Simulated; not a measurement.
Consider the ligand exchange at a P–N bond: `F/C=N/P` + `[OH][SbH2]` → `P[O][SbH2]` + `N=CF`.

Program: an electronic-structure code. Geometries: PBE0-D4/def2-TZVP. ΔE: electronic, gas phase. CCSD(T)/CBS is the MP2 limit (def2-TZVPP, def2-QZVPP) plus CCSD(T) − MP2 in def2-TZVPP, frozen cores. This one scheme is used for every species. def2 core potentials past Kr. For Sb outer-core shells are correlated without core-valence functions, which leaves a few kJ/mol of doubt a bond. Each species was taken in one conformer, which may not be the lowest.

| level | ΔE (kcal/mol) |
| --- | --- |
| SCS-MP2/def2-TZVPP | -4.6 |
| MP2/CBS(def2) | -4.3 |

Problem. What does CCSD(T)/CBS give? (Best estimate.)

Solution. Computed: -4.7 kcal/mol. The listed levels differ from it by 0.1, 0.4 kcal/mol.

Problem. What do rigid-rotor, harmonic-oscillator terms from PBE0-D4/def2-TZVP frequencies (298.15 K, 1 bar) make of the CCSD(T)/CBS value? (Best estimate.)

Solution. The program gave: ΔZPE = +0.4 kcal/mol, ΔH = -4.3 kcal/mol, ΔS = 9 J/(mol·K), ΔG = -5.0 kcal/mol. Modes under 50 cm⁻¹ make the entropy rough.

Largest T1 diagnostic among the species: 0.015.

Leaving LDA and LC-ωPBE aside and taking each functional with its dispersion term where it has one, the values, not all of them listed here, spread over 2.9 kcal/mol, from BHLYP-D4 to revPBE-D4. From BLYP to BHLYP (50 % exact exchange), in def2-TZVPP and without D4, ΔE moves by −1.0 kcal/mol.

CCSD(T)/CBS has its own doubt, a few kJ/mol and more with outer-core shells, so smaller differences from it don't rank the levels.

Wall-clock times of runs on species here (5 to 7 atoms): revPBE-D4/def2-TZVPP single point (4 runs), 0.65 to 1.6 s each; LC-wPBE/def2-TZVPP single point (4 runs), 0.8 to 2.2 s each; MP2/def2-QZVPP single point (3 runs), 4.6 to 12 s each; CCSD(T)/def2-QZVPP single point, 5.7 min. They ran on 2 threads of various AMD EPYC, Arm Neoverse and Intel Xeon processors. The hosts were shared, so the times are rough. The program was a development build.
